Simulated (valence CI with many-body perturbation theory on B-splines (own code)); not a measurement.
**Valence orbitals of Pu VI**

Computed by relativistic CI+MBPT: three valence electrons over a frozen Dirac-Fock core [Rn], a basis of 8 s, 8 p, 9 d, 9 f, 6 g, 3 h, 2 i functions for each j, with the one-electron correlation potential Σ1 (screened to all orders), the two-electron term Σ2, the three-electron term Σ3, Breit, model QED; the open f shell's mean field enters the energy denominators; selected single and double excitations, second order for the rest, scaled by the run's own slope (own B-spline code, finite nucleus).

Against measured spectra of neutral and singly charged lanthanides and actinides this method errs by a few hundred cm⁻¹ within a configuration and by up to about 5,000 between configurations. No measured spectrum was set against this ion. As an estimate, terms of the open shell hold to a few per cent of their energy, and close levels can change places. Core correlation moves these levels by up to 3400 cm⁻¹, and in measured spectra 5 to 20 % of such shifts remained as error; rates that hang on mixing are uncertain with them. The list stops below the first excitations out of the core. Only levels of the ground parity were solved; by the run's estimate the other parity begins above the list, which can be wrong where configurations are misplaced.

These are the spectroscopic orbitals of the CI (the correlating ones are not listed), shaped by the core and the other valence electrons. h is the expectation value of the core's Dirac-Fock operator, without the valence repulsion; Σ1 is computed up to l = 3 at one energy for each symmetry, that of its lowest orbital but kept below the first core excitation, so for empty shells it is not the orbital's own correlation shift; Breit and QED include the response of the core.

| Orbital | h (hartree) | Σ1 (cm⁻¹) | Breit (cm⁻¹) | QED (cm⁻¹) | ⟨r⟩ (bohr) |
| --- | --- | --- | --- | --- | --- |
| 7s1/2 | -2.422 | -8471 | 145 | 221 | 2.858 |
| 8s1/2 | -1.4443 | -2753 | 72.6 | 100 | 4.809 |
| 9s1/2 | -0.96707 | -1320 | 39.7 | 54.6 | 7.223 |
| 7p1/2 | -2.1232 | -6169 | 245 | 5.2 | 3.173 |
| 8p1/2 | -1.3028 | -2240 | 123 | 2.8 | 5.245 |
| 9p1/2 | -0.88943 | -1146 | 69.6 | 1.7 | 7.725 |
| 7p3/2 | -1.9722 | -4615 | 79.5 | 14.3 | 3.433 |
| 8p3/2 | -1.2303 | -1804 | 41.9 | 7.6 | 5.562 |
| 9p3/2 | -0.85002 | -971 | 31.7 | 4.6 | 8.037 |
| 6d3/2 | -2.8529 | -12902 | 25.4 | -122 | 2.075 |
| 7d3/2 | -1.5486 | -2807 | 32.0 | -26.0 | 4.198 |
| 8d3/2 | -1.0167 | -1293 | 19.4 | -12.9 | 6.602 |
| 6d5/2 | -2.7912 | -11286 | -109 | -90.5 | 2.133 |
| 7d5/2 | -1.5241 | -2619 | -8.3 | -18.5 | 4.273 |
| 8d5/2 | -1.0038 | -1230 | -1.2 | -9.1 | 6.691 |
| 5f5/2 | -3.6747 | -30661 | -963 | -357 | 1.174 |
| 6f5/2 | -1.6424 | -4668 | -73.8 | -30.5 | 3.556 |
| 5f7/2 | -3.6253 | -29629 | -1232 | -313 | 1.194 |
| 6f7/2 | -1.6352 | -4546 | -104 | -27.3 | 3.577 |
| 5g7/2 | -1.2367 |  | -14.3 | -3.1 | 4.397 |
| 5g9/2 | -1.2379 |  | -14.5 | -3.1 | 4.391 |

Among the shells of the start configuration 5f3, Σ1 is largest in size for 5f5/2, where it is 3.8 % of h.

Lowest root of each symmetry, sizes in configuration state functions:

```csv
J,Parity,Roots,Reference,Variational,Second order,Change by selected CI (cm⁻¹),Change by second order (cm⁻¹)
1/2,odd,2,35,3980,31030,-4593,-11
3/2,odd,6,64,8341,70767,-3730,-7
5/2,odd,7,77,11089,90394,-3588,-6
7/2,odd,7,79,11861,102988,-3520,-5
9/2,odd,7,70,10684,86456,-2778,-4
11/2,odd,5,53,9024,75564,-2634,-3
13/2,odd,3,32,6922,55780,-2688,-3
15/2,odd,3,18,5003,44078,-2843,-5
17/2,odd,1,6,2940,31619,-3938,-10
```

Cost: the run behind this needed 2.2 min (wall time) on one thread of Intel Xeon at 2.3 GHz. The host was shared with other jobs.
